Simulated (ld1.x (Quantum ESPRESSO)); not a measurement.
# Scattering properties, PAW potential for Cm (Z = 96)

```json
{
  "Element": "Cm",
  "Generator": "ld1.x (Quantum ESPRESSO) 7.5",
  "Type": "PAW",
  "Functional": "PBE",
  "Relativity": "scalar-relativistic",
  "Frozen core": "[Xe] 4f14",
  "Valence charge": "28",
  "Reference configuration": "5d10 5f7 6s2 6p6 6d1 7s2 7p0",
  "Partial waves": "6s (bound): rcut 2.00, rcutus 2.15 bohr; 7s (bound): rcut 2.00, rcutus 2.15 bohr; 6p (bound): rcut 2.20, rcutus 2.60 bohr; 7p (bound, empty): rcut 2.20, rcutus 2.60 bohr; 5d (bound): rcut 1.05, rcutus 1.15 bohr; 6d (bound): rcut 1.05, rcutus 1.15 bohr; 5f (bound): rcut 1.45, rcutus 1.70 bohr; 5f channel at 0.25 Ry: rcut 1.45, rcutus 1.70 bohr",
  "Local potential": "all-electron potential smoothed inside 1.10 bohr (lloc = -1)",
  "Core correction": "Bessel-smoothed model core inside 0.55 bohr",
  "Augmentation charge": "BESSEL, radius 1.00 bohr"
}
```

The phase is arctan(r·u′/u) with u = r·R(r), unwrapped; energies in Ry, scanned from -11 to 5 Ry. A pole is an energy at which the radial function vanishes at the test radius. The pseudo phase is shifted by a multiple of π to meet the all-electron one at the reference energy, and phase errors are pseudo minus all-electron; the curves can meet again beyond the range given. Levels narrower than the energy grid can be missing from the lists of poles.

**Question.** For each channel, where are the poles, and over which energies does the pseudopotential scatter like the atom?

**Answer.**

```json
{"channel": "s", "radius (bohr)": "2.83", "reference energy (Ry)": "-0.33", "poles, all-electron": "-4.06, 2.79", "poles, pseudo": "-4.06, 2.82", "unbroken range about the reference energy with phases within 0.05 rad": "the whole range", "phase error 1 Ry above the reference energy (rad)": "+0.001"}
{"channel": "p", "radius (bohr)": "2.83", "reference energy (Ry)": "-0.08", "poles, all-electron": "-1.64, 4.89", "poles, pseudo": "-1.64", "unbroken range about the reference energy with phases within 0.05 rad": "below 0.8", "phase error 1 Ry above the reference energy (rad)": "+0.068"}
{"channel": "d", "radius (bohr)": "2.83", "reference energy (Ry)": "-0.15", "poles, all-electron": "1.03", "poles, pseudo": "1.03", "unbroken range about the reference energy with phases within 0.05 rad": "the whole range", "phase error 1 Ry above the reference energy (rad)": "+0.000"}
{"channel": "f", "radius (bohr)": "2.83", "reference energy (Ry)": "-0.50", "poles, all-electron": "-0.41, 4.36", "poles, pseudo": "-0.41, 4.36", "unbroken range about the reference energy with phases within 0.05 rad": "the whole range", "phase error 1 Ry above the reference energy (rad)": "+0.000"}
```

The ghost test of this file was not conclusive. Its overlap operator is not positive definite in a basis up to 400 Ry (lowest eigenvalue s -0.03, p -0.36, d -0.32), so the file is unfit for use: the generalised eigenproblem breaks down once the basis is large enough, and its test numbers describe a broken file.

Phases in the s channel:

```tsv
E (Ry)	all-electron	pseudo
-11.00	1.458	1.458
-10.52	1.455	1.455
-10.04	1.452	1.452
-9.56	1.449	1.449
-9.08	1.445	1.445
-8.60	1.441	1.441
-8.12	1.436	1.436
-7.64	1.431	1.431
-7.16	1.425	1.425
-6.68	1.418	1.418
-6.20	1.410	1.410
-5.72	1.399	1.400
-5.24	1.385	1.385
-4.76	1.359	1.359
-4.28	1.191	1.191
-3.80	-1.715	-1.715
-3.32	-1.765	-1.765
-2.84	-1.797	-1.797
-2.36	-1.832	-1.832
-1.88	-1.880	-1.880
-1.40	-1.954	-1.954
-0.92	-2.088	-2.088
-0.44	-2.402	-2.402
0.04	-3.261	-3.262
0.52	-4.111	-4.111
1.00	-4.421	-4.420
1.48	-4.556	-4.555
1.96	-4.632	-4.631
2.44	-4.683	-4.681
2.92	-4.722	-4.720
3.40	-4.756	-4.752
3.88	-4.788	-4.783
4.36	-4.823	-4.814
4.84	-4.864	-4.850
```

The calculation behind this took 7.2 s (wall time) on one thread (processor not recorded).
